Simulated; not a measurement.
## What each rung costs, and what it gives

The pair of Cl⁻ (SMILES [Cl-], atom 1) and C₃H₆ (SMILES C1CC1, atoms 2–10), both closed shells, in one local arrangement (a lower one may exist), relaxed at PBE0-D4/def2-TZVPD:

```
atom    x (Å)    y (Å)    z (Å)
 Cl1   2.1314  -0.4007  -2.2633
  C2   0.3682   0.3642   0.7800
  C3  -0.6899   0.5760  -0.2583
  C4  -0.4092  -0.8028   0.2543
  H5   1.3919   0.4438   0.4320
  H6   0.1708   0.7005   1.7931
  H7  -0.3315   0.7882  -1.2592
  H8  -1.6155   1.0580   0.0403
  H9  -1.1414  -1.2695   0.9057
 H10   0.1252  -1.4577  -0.4246
```

Interaction energies are counterpoise-corrected; the time is that of the whole pair.

Computed with an electronic-structure code (basis: as named in each row); correlated methods freeze the cores. B3LYP uses VWN-RPA correlation. Extrapolation: Hartree–Fock as exp(−7.88 √X), correlation as X^−2.97.

Times are rough, for one single point on 4 threads of a shared host (Arm Neoverse V1).

The estimate by CCSD(T) at an estimated basis limit (MP2 extrapolated from triple and quadruple zeta, plus CCSD(T) − MP2 in triple zeta) is -30.3 kJ/mol.

| method | basis | time (s) | interaction energy (kJ/mol) | method less estimate |
| --- | --- | --- | --- | --- |
| HF | STO-3G | under 1 | -6.9 | 23.4 |
| PBE-D4 | STO-3G | under 1 | -22.0 | 8.3 |
| SPW92 | def2-SVP | under 1 | -44.7 | -14.4 |
| B3LYP-D4 | 6-31G | under 1 | -30.9 | -0.6 |
| PBE-D4 | def2-SVP | under 1 | -36.2 | -5.9 |
| PBE0-D4 | def2-SVP | under 1 | -33.5 | -3.2 |
| PBE-D4 | def2-TZVPPD | 2 | -32.7 | -2.4 |
| revPBE-D4 | def2-TZVPPD | 2 | -34.4 | -4.1 |
| CCSD(T) | def2-SVP | 2 | -19.9 | 10.4 |
| BLYP-D4 | def2-TZVPPD | 3 | -31.4 | -1.1 |
| wB97M-V | def2-SVP | 3 | -29.8 | 0.5 |
| PBE0-D4 | def2-TZVPPD | 3 | -31.2 | -0.9 |
| B3LYP-D4 | def2-TZVPPD | 3 | -30.7 | -0.4 |
| HSE06-D4 | def2-TZVPPD | 3 | -31.0 | -0.7 |
| r2SCAN-D4 | def2-TZVPPD | 5 | -30.6 | -0.3 |
| B2PLYP | def2-TZVPPD | 7 | -23.9 | 6.4 |
| wB97X-V | def2-TZVPPD | 8 | -29.3 | 1.1 |
| wB97M-V | def2-TZVPPD | 10 | -30.1 | 0.3 |
| B97M-V | def2-TZVPPD | 10 | -30.8 | -0.5 |
| MP2 | def2-QZVPPD | 26 | -30.4 | -0.1 |
| CCSD(T) | def2-TZVPPD | 160 | -27.7 | 2.6 |

T1 diagnostic: at most 0.009.
